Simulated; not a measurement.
Species: C₂H₈O₂Te, net charge 0, singlet state. SMILES: O[Te](C)(O)C

Atoms: O1, Te2, C3, C4, O5, H6, H7, H8, H9, H10, H11, H12, H13. Bonds: O1-Te2, O1-H6, Te2-C3, Te2-C4, Te2-O5, C3-H7, C3-H8, C3-H9, C4-H10, C4-H11, C4-H12, O5-H13.

Optimised bond lengths (Å) and angles (degrees) at several levels: SVWN5/def2-TZVP with the program; PBE/def2-TZVP with the program; B3LYP-D3(BJ)/def2-TZVP with the program; PBE0/def2-TZVP with the program; wB97X-V/def2-TZVP with the program.

```json
[
 {"coordinate": "O1-Te2", "SVWN5/def2-TZVP": "2.064", "PBE/def2-TZVP": "2.101", "B3LYP-D3(BJ)/def2-TZVP": "2.084", "PBE0/def2-TZVP": "2.062", "wB97X-V/def2-TZVP": "…"},
 {"coordinate": "O1-H6", "SVWN5/def2-TZVP": "0.973", "PBE/def2-TZVP": "0.973", "B3LYP-D3(BJ)/def2-TZVP": "0.963", "PBE0/def2-TZVP": "0.960", "wB97X-V/def2-TZVP": "…"},
 {"coordinate": "Te2-C3", "SVWN5/def2-TZVP": "2.090", "PBE/def2-TZVP": "2.129", "B3LYP-D3(BJ)/def2-TZVP": "2.121", "PBE0/def2-TZVP": "2.101", "wB97X-V/def2-TZVP": "…"},
 {"coordinate": "Te2-O5", "SVWN5/def2-TZVP": "2.064", "PBE/def2-TZVP": "2.101", "B3LYP-D3(BJ)/def2-TZVP": "2.084", "PBE0/def2-TZVP": "2.062", "wB97X-V/def2-TZVP": "…"},
 {"coordinate": "C3-H7", "SVWN5/def2-TZVP": "1.098", "PBE/def2-TZVP": "1.095", "B3LYP-D3(BJ)/def2-TZVP": "1.086", "PBE0/def2-TZVP": "1.088", "wB97X-V/def2-TZVP": "…"},
 {"coordinate": "C3-H8", "SVWN5/def2-TZVP": "1.098", "PBE/def2-TZVP": "1.096", "B3LYP-D3(BJ)/def2-TZVP": "1.087", "PBE0/def2-TZVP": "1.089", "wB97X-V/def2-TZVP": "…"},
 {"coordinate": "Te2-O1-H6", "SVWN5/def2-TZVP": "109.9", "PBE/def2-TZVP": "108.0", "B3LYP-D3(BJ)/def2-TZVP": "110.3", "PBE0/def2-TZVP": "109.9", "wB97X-V/def2-TZVP": "…"},
 {"coordinate": "O1-Te2-C3", "SVWN5/def2-TZVP": "84.9", "PBE/def2-TZVP": "85.6", "B3LYP-D3(BJ)/def2-TZVP": "85.5", "PBE0/def2-TZVP": "85.5", "wB97X-V/def2-TZVP": "85.5"},
 {"coordinate": "O1-Te2-O5", "SVWN5/def2-TZVP": "164.9", "PBE/def2-TZVP": "166.8", "B3LYP-D3(BJ)/def2-TZVP": "166.4", "PBE0/def2-TZVP": "166.2", "wB97X-V/def2-TZVP": "…"},
 {"coordinate": "C3-Te2-C4", "SVWN5/def2-TZVP": "96.0", "PBE/def2-TZVP": "96.8", "B3LYP-D3(BJ)/def2-TZVP": "96.8", "PBE0/def2-TZVP": "97.8", "wB97X-V/def2-TZVP": "…"},
 {"coordinate": "C3-Te2-O5", "SVWN5/def2-TZVP": "84.9", "PBE/def2-TZVP": "85.6", "B3LYP-D3(BJ)/def2-TZVP": "85.5", "PBE0/def2-TZVP": "85.5", "wB97X-V/def2-TZVP": "85.5"}
]
```

Question: What belongs in the gaps?

Answer: 
- O1-Te2, wB97X-V/def2-TZVP: 2.054
- O1-H6, wB97X-V/def2-TZVP: 0.962
- Te2-C3, wB97X-V/def2-TZVP: 2.093
- Te2-O5, wB97X-V/def2-TZVP: 2.054
- C3-H7, wB97X-V/def2-TZVP: 1.089
- C3-H8, wB97X-V/def2-TZVP: 1.091
- Te2-O1-H6, wB97X-V/def2-TZVP: 110.9
- O1-Te2-O5, wB97X-V/def2-TZVP: 166.1
- C3-Te2-C4, wB97X-V/def2-TZVP: 97.9
